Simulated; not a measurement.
Values are calculated unless marked as measured or tabulated.
Neutral iodine, 53 electrons, occupied as [Kr] 4d10 5s1.75 5p5.25 (fractional occupations, a model configuration). Code: a radial shooting solver on a logarithmic mesh with Libxc functionals. Model: Dirac Kohn-Sham, BLYP, spin-unpolarised, spherical densities, finite nucleus; open shells fill j = l - 1/2 first; Fermi nuclear charge, rms radius 4.75 fm.

Normalised radial functions P(r) = r R(r) (large component), r in bohr:

r	4p1/2	4p3/2	5s1/2
0.002589	0.0114	0.0053	0.0520
0.003453	0.0171	0.0091	0.0644
0.004643	0.0264	0.0158	0.0788
0.006193	0.0405	0.0266	0.0934
0.00826	0.0623	0.0443	0.1066
0.01102	0.0953	0.0724	0.1153
0.01469	0.1435	0.1153	0.1143
0.0196	0.2107	0.1775	0.0971
0.02614	0.2967	0.2606	0.0573
0.03486	0.3924	0.3583	-0.0079
0.0465	0.4715	0.4477	-0.0907
0.06201	0.4846	0.4823	-0.1652
0.08271	0.3662	0.3953	-0.1868
0.1112	0.0623	0.1236	-0.1069
0.1483	-0.3576	-0.2851	0.0681
0.1978	-0.6944	-0.6503	0.2434
0.2638	-0.6549	-0.6777	0.2566
0.3519	-0.0985	-0.1895	0.0215
0.4694	0.7221	0.6147	-0.3114
0.626	1.2679	1.2116	-0.4121
0.8349	1.2030	1.2189	-0.0968
1.114	0.7330	0.7827	0.4319
1.485	0.2906	0.3289	0.7887
1.997	0.0681	0.0830	0.7761
2.663	0.0092	0.0123	0.5099
3.552	0.0006	0.0009	0.2312
4.738	0.0000	0.0000	0.0700
6.319	0.0000	0.0000	0.0129
8.428	0.0000	0.0000	0.0013

4p1/2: eigenvalue -135.06 eV, 2 radial nodes at r = 0.116, 0.365 bohr, <r> = 0.773 bohr, 90 % of the charge inside 1.13 bohr. 4p3/2: eigenvalue -124.08 eV, 2 radial nodes at r = 0.122, 0.378 bohr, <r> = 0.801 bohr, 90 % of the charge inside 1.17 bohr. 5s1/2: eigenvalue -17.397 eV, 4 radial nodes at r = 0.0338, 0.134, 0.358, 0.882 bohr, <r> = 1.96 bohr, 90 % of the charge inside 2.87 bohr.

Time and hardware: the calculation behind this took 0.11 s (wall time) on one thread (processor not recorded).
